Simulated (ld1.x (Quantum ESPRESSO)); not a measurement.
# Building the ultrasoft potential for Ra (LDA (PZ), fully relativistic).

ld1.x (Quantum ESPRESSO) 7.5 was run on this input:

```
&input
   title='Ra', zed=88., rel=2, dft='PZ', iswitch=3,
   config='[Rn] 6d0.5 7s1.5 7p0', rel_dist='average',
   nld=5, rlderiv=4.85, eminld=-2.0, emaxld=5.0, deld=0.02
 /
 &inputp
   pseudotype=3, tm=.true., lloc=-2, rcloc=3.30,
   nlcc=.true., new_core_ps=.true., rcore=3.20,
   file_pseudopw='Ra.UPF', file_wfcaegen='ae.wfc', file_wfcncgen='nc.wfc', file_beta='beta', file_chi='chi', file_wfcusgen='us.wfc'
 /
6
7S  1  0   1.50   0.00  3.45  4.00  0.0
7S  1  0   0.00   0.45  3.45  4.00  0.0
7P  2  1   0.00   0.00  3.50  4.30  0.0
7P  2  1   0.00   1.05  3.50  4.30  0.0
6D  3  2   0.50   0.00  3.45  4.45  0.0
6D  3  2   0.00   0.55  3.45  4.45  0.0
 &test
   configts(1)='6d0.5 7s1.5 7p0'
 /
```

Command:

```bash
ld1.x < Ra.in > Ra.out
```

The program printed (shortened: banner, matrices, multipoles, cross overlaps and the repeated all-electron block are left out):

```
[... start of the log left out ...]

      Wfc   7P  rcut= 3.482  Using Troullier-Martins method
      Wfc-us  7P rcutus= 4.253  Estimated cut-off energy=     5.35 Ry

      Wfc   6D  rcut= 3.482  Using Troullier-Martins method
      Wfc-us  6D rcutus= 4.471  Estimated cut-off energy=     5.73 Ry

      Wfc   6D  rcut= 3.482  Using Troullier-Martins method
      Wfc-us  6D rcutus= 4.471  Estimated cut-off energy=     5.70 Ry

      Wfc   6D  rcut= 3.482  Using Troullier-Martins method
      Wfc-us  6D rcutus= 4.471  Estimated cut-off energy=    10.47 Ry

      Wfc   6D  rcut= 3.482  Using Troullier-Martins method
      Wfc-us  6D rcutus= 4.471  Estimated cut-off energy=    10.28 Ry

       Warning: n=1, l=0 expected 0 nodes, found 1
       Setting wfc to zero for this iteration
       (This warning will only be printed once per wavefunction)

       Zero norm: self consistency problem; state:  3 (l=  0, j=0.5)

     ------------------- End of pseudopotential generation -------------------

 classical turning point too close to mesh           7           0          -1
 classical turning point too close to mesh           7           1           1
 classical turning point too close to mesh           7           1          -2
     Computing logarithmic derivative in   4.84978
       Zero norm: self consistency problem; state:  3 (l=  0, j=0.5)

 %%%%%%%%%%%%%%%%%%%%%%%%%%%%%%%%%%%%%%%%%%%%%%%%%%%%%%%%%%%%%%%%%%%%%%%%%%%%%%
     Error in routine chargeps (1):
     negative rho
 %%%%%%%%%%%%%%%%%%%%%%%%%%%%%%%%%%%%%%%%%%%%%%%%%%%%%%%%%%%%%%%%%%%%%%%%%%%%%%

     stopping ...
```

The run stopped because the pseudo-density turned negative during the self-consistent test, most likely because a state had been found with a wrong node count and its wave set to zero before.

The run took about 0.76 s on one core of a shared server CPU.
